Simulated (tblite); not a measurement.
Species: C3H12AlAs.
Z-matrix (Å and degrees, GFN2-xTB geometry), rows numbered from 1:
```
C 
C   1  1.5219
C   2  1.5377  1  110.35
Al  3  2.0089  2  114.06  1   -52.44
As  4  2.6417  3   99.08  2    90.29
H   1  1.0879  2  111.40  3  -179.61
H   1  1.0937  2  110.31  3   -58.85
H   1  1.0964  2  109.07  3    60.08
H   2  1.0931  1  108.84  3  -119.93
H   2  1.0955  1  109.76  3   122.67
H   3  1.1081  2  107.76  1    68.72
H   3  1.1017  2  108.31  1  -179.10
H   4  1.5631  3  124.91  2   -16.20
H   4  1.5736  3  118.86  2  -177.81
H   5  1.4875  4   93.35  3    65.49
H   5  1.4833  4  105.43  3   156.85
H   5  1.5054  4  162.79  3   -37.87
```

Computed values, GFN2-xTB/tblite, gas phase, harmonic and unscaled. Errors from tens to a few hundred cm⁻¹ against measured bands are possible. Modes of hydrogen on aluminium and arsenic can be 10 to 20 % off. One conformer, not necessarily the lowest.

Harmonic wavenumbers (cm⁻¹): 43.3, 78.4, 90.2, 114.8, 129.7, 144.0, 160.0, 187.0, 297.4, 350.4, 356.8, 449.4, 488.8, 567.2, 660.7, 765.3, 822.3, 926.2, 956.5, 972.8, 995.2, 1017.5, 1019.3, 1099.2, 1177.5, 1217.7, 1265.2, 1332.4, 1389.2, 1453.8, 1464.5, 1480.4, 1494.5, 1648.8, 1691.1, 1884.8, 2012.7, 2041.6, 2779.7, 2861.8, 2913.4, 2929.1, 2950.6, 2963.3, 3028.5.

A = 3410, B = 1155, C = 964.1 MHz; mass 149.997 u (most abundant isotopes); point group C1, symmetry number 1.

Q: Zero-point energy?

A: Half the sum of the wavenumbers: 27337 cm⁻¹ = 78.16 kcal/mol.

Q: What is S at 273.15 K and 1 bar for an ideal gas of classical rigid rotors and harmonic oscillators?

A: Translation 40.52, rotation 28.57, vibration 31.24: S = 100.3 cal/(mol K).

Q: And Cp and H(273.15 K) − H(0)?

A: Cp = 36.11 cal/(mol K), of which vibrations give 28.16 (their classical limit is 45 R = 89.4); H(273.15 K) − H(0) = 6.52 kcal/mol without the zero-point energy, 4.35 from vibrations.

Q: How do the functions run with temperature in this model?

A: 
```tsv
T (K)	S (cal/(mol K))	Cp (cal/(mol K))	H − H(0) (kcal/mol)	G − H(0) (kcal/mol)	ln q(vib)
50	59.5	15.0	0.53	-2.44	0.62
100	72.2	21.8	1.47	-5.75	2.20
298.15	103.6	38.1	7.45	-23.43	8.44
373.15	112.8	44.0	10.53	-31.55	10.54
500	126.9	53.0	16.69	-46.77	13.89
750	151.1	66.3	31.71	-81.61	19.95
1000	171.5	75.1	49.46	-122.00	25.44
```

q(vib) and H(0) count from the zero-point level.

Q: Which modes carry the vibrational entropy at 273.15 K?

A: 43.3 cm⁻¹: 4.93; 78.4 cm⁻¹: 3.76; 90.2 cm⁻¹: 3.48; 114.8 cm⁻¹: 3.02; 129.7 cm⁻¹: 2.78; 144.0 cm⁻¹: 2.58 cal/(mol K); the other 39 give 10.68 together.

Q: What must be added to the electronic energy to get the Gibbs energy at 273.15 K and 1 bar?

A: ZPE + [H(273.15 K) − H(0)] − T·S = 78.16 + 6.52 − 27.40 = 57.28 kcal/mol.

Hindered rotation and anharmonicity are outside this model. Other conformers, if any are populated, would add a mixing term that is left out. The structure is chiral; the term R ln 2 for an equal mix with its mirror image is left out.

Time and hardware: the GFN2-xTB harmonic vibrations run behind this (17 atoms in its input) needed 0.44 s (wall time) on one thread of Arm Neoverse V2. The host was shared with other jobs, which can slow a run.
